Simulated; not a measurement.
**Nudged elastic band run: Si₁₆Ge**

input.yaml

```yaml
crystal:
  lattice:
    - [0.0, 5.43, 5.43]
    - [5.43, 0.0, 5.43]
    - [5.43, 5.43, 0.0]
  atoms:
    - { symbol: Si, position: [0.00973596, 0.01274952, -0.03505968] }
    - { symbol: Si, position: [0.11394132, 0.15903307, 0.11357496] }
    - { symbol: Si, position: [0.00973056, 0.01283817, 0.51278477] }
    - { symbol: Si, position: [0.19477019, 0.10192701, 0.60179522] }
    - { symbol: Si, position: [-0.06802197, 0.52284629, 0.02271782] }
    - { symbol: Si, position: [0.11388497, 0.61377775, 0.11371523] }
    - { symbol: Si, position: [0.00974219, 0.46508206, 0.51264907] }
    - { symbol: Si, position: [0.11392424, 0.61368062, 0.65890142] }
    - { symbol: Si, position: [0.48574194, 0.01830069, -0.00179422] }
    - { symbol: Si, position: [0.6376574, 0.12816076, 0.10675724] }
    - { symbol: Si, position: [0.57489138, -0.02466073, 0.47511285] }
    - { symbol: Si, position: [0.63766693, 0.12813392, 0.62789512] }
    - { symbol: Si, position: [0.48569395, 0.49849935, -0.00172552] }
    - { symbol: Si, position: [0.55274988, 0.6494303, 0.14917575] }
    - { symbol: Si, position: [0.48572751, 0.49844937, 0.51805316] }
    - { symbol: Si, position: [0.6376563, 0.60698294, 0.62792927] }
    - { symbol: Ge, position: [0.05759564, 0.8144076, 0.31420724] }
basis:
  ecutwfc: 420.0
kpoints:
  mp_grid: { grid: [2, 2, 2] }
hamiltonian:
  xc: pbe
  pseudopotentials: { kind: paw, paw: { folder: soft_1 } }
scf:
  occupations: { method: gaussian, width: 0.05 }
  lower_state_search: "off"
neb:
  images: 7
  f_tol: 0.03
  initial_path: idpp
  max_iterations: 31
  optimiser: fire
  final_atoms:
    - { symbol: Si, position: [-0.00321361, 0.0182905, -0.00254275] }
    - { symbol: Si, position: [0.11217209, 0.1601591, 0.11229989] }
    - { symbol: Si, position: [-0.03393007, 0.01135012, 0.51143123] }
    - { symbol: Si, position: [0.10673335, 0.12677337, 0.62712719] }
    - { symbol: Si, position: [0.02310126, 0.5232544, 0.02347978] }
    - { symbol: Si, position: [0.14969467, 0.64996321, 0.15032916] }
    - { symbol: Si, position: [-0.00318985, 0.49708863, 0.51865623] }
    - { symbol: Si, position: [0.11209923, 0.6121494, 0.66038889] }
    - { symbol: Si, position: [0.51115747, 0.01121735, -0.0335649] }
    - { symbol: Si, position: [0.62644384, 0.12670233, 0.10745692] }
    - { symbol: Si, position: [0.47564598, -0.02404759, 0.47638539] }
    - { symbol: Si, position: [0.60221503, 0.1023602, 0.60256073] }
    - { symbol: Si, position: [0.51802153, 0.49705433, -0.00255317] }
    - { symbol: Si, position: [0.65999553, 0.61227763, 0.11235709] }
    - { symbol: Si, position: [0.51123664, 0.46621951, 0.51137908] }
    - { symbol: Si, position: [0.62648879, 0.60703213, 0.62710118] }
    - { symbol: Ge, position: [0.31037028, 0.81060641, 0.31094005] }
  order_check: true
```

Launched with:

```bash
$ dft run input.yaml --threads 1 --pin off --max-ram 3072MiB --backend cpu --events-out ev --progress --plain --runs-dir out
```

Output, in part (warnings, iteration lines):

```
NEB end point (image 0): max|allowed force component| = 8.170e-3 eV/Å (the criterion of neb.relax_end_points is 1.000e-2)
NEB end point (image 8): max|allowed force component| = 8.798e-3 eV/Å (the criterion of neb.relax_end_points is 1.000e-2)
NEB iter   1: max|band force component| = 6.660e-1 eV/Å  barrier→ = 0.1548 eV  barrier← = 0.1547 eV  Δτ_max = 0.0120 Å  (81 SCF iters)
NEB iter   2: max|band force component| = 5.823e-1 eV/Å  barrier→ = 0.1259 eV  barrier← = 0.1259 eV  Δτ_max = 0.0223 Å  (39 SCF iters)
NEB iter   3: max|band force component| = 4.940e-1 eV/Å  barrier→ = 0.0927 eV  barrier← = 0.0927 eV  CI = image 2  Δτ_max = 0.0300 Å  (42 SCF iters)
NEB iter   4: max|band force component| = 4.123e-1 eV/Å  barrier→ = 0.0758 eV  barrier← = 0.0757 eV  CI = image 2  Δτ_max = 0.0068 Å  (45 SCF iters)
NEB iter   5: max|band force component| = 3.532e-1 eV/Å  barrier→ = 0.0691 eV  barrier← = 0.0691 eV  CI = image 2  Δτ_max = 0.0118 Å  (36 SCF iters)
NEB iter   6: max|band force component| = 2.826e-1 eV/Å  barrier→ = 0.0622 eV  barrier← = 0.0622 eV  CI = image 2  Δτ_max = 0.0153 Å  (40 SCF iters)
NEB iter   7: max|band force component| = 2.335e-1 eV/Å  barrier→ = 0.0584 eV  barrier← = 0.0584 eV  CI = image 2  Δτ_max = 0.0177 Å  (40 SCF iters)
NEB iter   8: max|band force component| = 2.529e-1 eV/Å  barrier→ = 0.0539 eV  barrier← = 0.0538 eV  CI = image 2  Δτ_max = 0.0199 Å  (39 SCF iters)
[... lines left out ...]
NEB iter  31: max|band force component| = 3.092e-2 eV/Å  barrier→ = 0.0043 eV  barrier← = 0.0043 eV  CI = image 1  Δτ_max = 0.0050 Å  (25 SCF iters)
Error: NEB band did not converge after 31 iterations: max|band force component| = 3.09e-2 eV/Å (threshold 3.0e-2); raise `neb.max_iterations` in a new run, which can start from the last band evaluated (`neb.initial_path`, with `crystal.atoms` and `neb.final_atoms` set to its first and last images), …
```

The run ended unconverged. The band didn't meet its force threshold, so its energies are provisional: the largest band force was still 0.03 eV/Å, and over the last iterations the top stayed at 0.00 eV. Inner images lie below an end point, which means an intermediate or an end that isn't the lowest structure nearby. Limits of this set-up: coarse k mesh.

Final band (atoms are numbered from 1 in the order of the input):

| image | path coordinate (Å) | energy (eV) | Si1–Ge17 (Å) | Si7–Ge17 (Å) | Si9–Ge17 (Å) |
| --- | --- | --- | --- | --- | --- |
| 0 | 0.00 | 0.000 | 2.45 | 2.45 | 3.54 |
| 1 | 0.33 | 0.004 | 2.44 | 2.44 | 3.38 |
| 2 | 0.78 | -0.018 | 2.45 | 2.45 | 3.21 |
| 3 | 1.22 | -0.200 | 2.61 | 2.61 | 2.97 |
| 4 | 1.66 | -0.325 | 2.74 | 2.74 | 2.80 |
| 5 | 2.10 | -0.280 | 2.87 | 2.87 | 2.68 |
| 6 | 2.53 | -0.102 | 3.04 | 3.04 | 2.58 |
| 7 | 2.97 | -0.011 | 3.28 | 3.28 | 2.45 |
| 8 | 3.40 | 0.000 | 3.50 | 3.50 | 2.44 |

Time of the run: 21 min on 1 thread of Intel(R) Xeon(R) Platinum 8259CL CPU @ 2.50GHz (Skylake/Cascade Lake), with other jobs on the host, peak memory 1 GiB.
